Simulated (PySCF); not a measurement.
Al2(mu-F)2(F)4 (Al₂F₆), SMILES [Al]([F])([F])[F].[Al]([F])([F])[F] (of the two monomers; the molecule is their bridged dimer), neutral, multiplicity 1. Atoms are numbered in the order given.

```xyz
8

Al     0.0000     0.0000     1.3896
Al     0.0000     0.0000    -1.3896
F     -1.1726     0.0000     0.0000
F      0.0000    -1.4555     2.1580
F      0.0000     1.4555     2.1580
F      1.1726     0.0000     0.0000
F      0.0000    -1.4555    -2.1580
F      0.0000     1.4555    -2.1580
```

Coordinates come from a B3LYP-D3(BJ)/def2-SVP optimisation. The isomer is the one that the SMILES or the coordinates give; other isomers of the formula were not compared.

The numbers are results of PySCF 2.14.0 with C-PCM-B3LYP/def2-SVP, not measurements.

The values are the electrostatic part of the solvation free energy, E(continuum) − E(gas) at the gas-phase geometry, in a cavity of scaled van der Waals radii (PySCF's table); cavitation and dispersion terms are not included. A continuum can't describe solvent molecules that bind to the metal. In vacuum the orbital gap is 9.83 eV. The dipole moment in vacuum is 0.00 D.

Computed values in water (ε = 78.36), methanol (ε = 32.61), acetone (ε = 20.49):
```tsv
solvent	ε	ΔG(elec) (kcal/mol)	dipole (D)	gap (eV)
water	78.36	-10.7	0.00	10.11
methanol	32.61	-10.5	0.00	10.10
acetone	20.49	-10.3	0.00	10.10
```
